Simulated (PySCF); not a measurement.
C6H9FO.
Atom-mapped SMILES: `[OH:1][C@@:2]12[CH2:3][CH2:4][C@@H:5]([F:6])[C@@H:7]1[CH2:8]2` (hydrogens: H9 on O1; H10, H11 on C3; H12, H13 on C4; H14 on C5; H15 on C7; H16, H17 on C8)

Structure used (GFN2-xTB), in Å, numbered top down from 1:
```
atom  x, y, z in Å
O1     1.4636   -1.8460    0.2082
C2     0.6733   -0.7554   -0.1176
C3    -0.7993   -1.0887   -0.2656
C4    -1.5344    0.2471   -0.0910
C5    -0.6051    1.1500    0.7318
F6    -0.9173    1.0589    2.0776
C7     0.7861    0.6103    0.5068
C8     1.1918    0.3917   -0.9331
H9     2.3705   -1.5545    0.3481
H10   -1.0612   -1.7917    0.5254
H11   -1.0168   -1.5545   -1.2259
H12   -2.4861    0.1239    0.4227
H13   -1.7267    0.7130   -1.0567
H14   -0.7148    2.2132    0.4830
H15    1.5340    0.8685    1.2421
H16    2.2513    0.4174   -1.1454
H17    0.5842    0.8088   -1.7203
```

Structure optimised with GFN2-xTB, isolated species.

Masses are those of the commonest isotopes; rigid-rotor values at the optimised geometry. The values belong to one conformer with, in the numbering `[OH:1][C@@:2]12[CH2:3][CH2:4][C@@H:5]([F:6])[C@@H:7]1[CH2:8]2`, H–O1–C2–C3 -176°, O1–C2–C3–C4 159°, C2–C3–C4–C5 -24°, C3–C4–C5–F6 -94°, C4–C5–C7–C8 50°.

(1) Give the principal moments of inertia and the rotational constants in cm⁻¹.

(2) Classify the top.

(3) Is it planar, by Δ = Ic − Ia − Ib?

(4) Give the other two planar moments, Paa and Pbb, and the rms extents of the mass along the axes.

(5) Estimate the classical rotational partition function at 25 K, 50 K and 500 K.

Results:

(1) Ia = 148.67, Ib = 296.77, Ic = 316.47 u·Å²; 505379 MHz·u·Å²/I gives 3399, 1703 and 1597 MHz, that is A = 0.11339, B = 0.05680, C = 0.05327 cm⁻¹.

(2) An asymmetric top: κ = (2 × 1703 − 3399 − 1597)/(3399 − 1597) = -0.88.

(3) Not planar: Δ = Ic − Ia − Ib = -128.96 u·Å². For a rigid frame Δ = −2 Σ m c², so Σ m c² = 64.48 u·Å² lies off the ab plane: 13.08 from hydrogen and 51.40 from heavier atoms. The atom farthest from that plane is 2.15 Å away.

(4) Paa = Σ m a² = (Ib + Ic − Ia)/2 = 232.29 and Pbb = Σ m b² = (Ia + Ic − Ib)/2 = 84.19 u·Å². With the mass M = 116.06 u, the rms extents √(P/M) along a, b and c are 1.41, 0.85, 0.75 Å.

(5) Point group C1, symmetry number σ = 1; q = (√π/σ)·√((kT/h)³/(ABC)), k/h = 20836.6 MHz/K: 6930 at 25 K, 19600 at 50 K, 620000 at 500 K.

Whether it is a minimum is left open (no frequencies). Constants of a rigid frame at the computed geometry: no zero-point averaging, no centrifugal distortion.

Run time: the B3LYP/pcJ-1 indirect spin-spin coupling run behind this (17 atoms in its input) took 2.4 min (wall time) on one thread (processor not recorded).
